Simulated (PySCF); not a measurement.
A species of formula C6H16NP has this rotational fingerprint, computed with PBE0/pcSseg-1 in PySCF (dipole) on a GFN2-xTB geometry, gas phase:

```
Rotational constants : A = 1894, B = 1299, C = 1231 MHz
Dipole components    : |μa| = 0.43 D, |μb| = 2.81 D, |μc| = 0.29 D
Inertial defect      : -245.61 u·Å²
κ                    : -0.80
```

Question: Which candidate fits, each taken in the one conformer that was computed?
A. `[CH3:1][CH2:2][P:3]([CH3:4])[CH2:5][N:6]([CH3:7])[CH3:8]` with C1–C2–P3–C4 -78°, C2–P3–C5–N6 -63°, P3–C5–N6–C7 168°
B. `[CH3:1][N:2]=[P:3]([CH3:4])([CH3:5])[CH:6]([CH3:7])[CH3:8]` with N2–P3–C6–C7 -62°

Answer: B. It is CN=P(C)(C)C(C)C, an asymmetric top. The candidates at the same level (rigid rotor, commonest isotopes):

```json
{"SMILES": "CCP(C)CN(C)C", "A (MHz)": "2529", "B (MHz)": "962.5", "C (MHz)": "856.2", "μa (D)": "0.53", "μb (D)": "0.36", "μc (D)": "1.08", "Δ (u·Å²)": "-134.69", "point group": "C1", "rotor": "asymmetric top"}
{"SMILES": "CN=P(C)(C)C(C)C", "A (MHz)": "1894", "B (MHz)": "1299", "C (MHz)": "1231", "μa (D)": "0.43", "μb (D)": "2.81", "μc (D)": "0.29", "Δ (u·Å²)": "-245.61", "point group": "near Cs", "rotor": "asymmetric top"}
```

`CCP(C)CN(C)C` has A 34 % too high. No structure here is proved a minimum.

Of two timed runs behind this (PBE0/pcSseg-1 NMR shielding; inputs of 24 atoms), the shorter needed 44 s of wall time and the longer 2.1 min, on one thread of Arm Neoverse V1 (where recorded). Some hosts were shared with other jobs, which can slow a run.
